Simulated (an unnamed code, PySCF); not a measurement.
Gas-phase reaction in SMILES: CB(C)N [[amino(methyl)boranyl]methane] + H+ -> CB(C)[NH3+]
Structures are relaxed separately at B3LYP-D3(BJ)/def2-TZVP in the unnamed code, one conformer each, not searched for the lowest.

Wanted: proton affinity (electronic energy difference), positive where the reaction releases energy, in eV. Cores are frozen in the correlated levels unless marked. Spin-orbit coupling is left out. No relativistic terms. CBS(X,Y): correlation extrapolated as X^-3; Hartree-Fock from the larger set. The bracket is a focal-point correction in the basis named.

```
level                                                     program  proton affinity (eV)
-------------------------------------------------  --------------  --------------------
SVWN5/def2-TZVPD                                          unnamed                     ?
r2SCAN-D4/def2-TZVPD                              unnamed + dftd4                  8.94
PBE0-D3(BJ)/def2-TZVP                             unnamed + dftd3                  8.97
PBE0-D3(BJ)/def2-TZVPD                            unnamed + dftd3                     ?
TPSSh/def2-TZVPD                                            PySCF                     ?
r2SCANh/def2-TZVPD                                        unnamed                  8.95
wB97X-V/def2-TZVPD                                        unnamed                  8.94
RI-MP2/CBS(cc-pVTZ,cc-pVQZ)+[CCSD(T)-MP2]/cc-pVTZ         unnamed                  8.88
```

**Question.** What belongs in the gaps?

**Answer.** 
- SVWN5/def2-TZVPD, proton affinity (eV): 8.59
- PBE0-D3(BJ)/def2-TZVPD, proton affinity (eV): 8.96
- TPSSh/def2-TZVPD, proton affinity (eV): 8.99
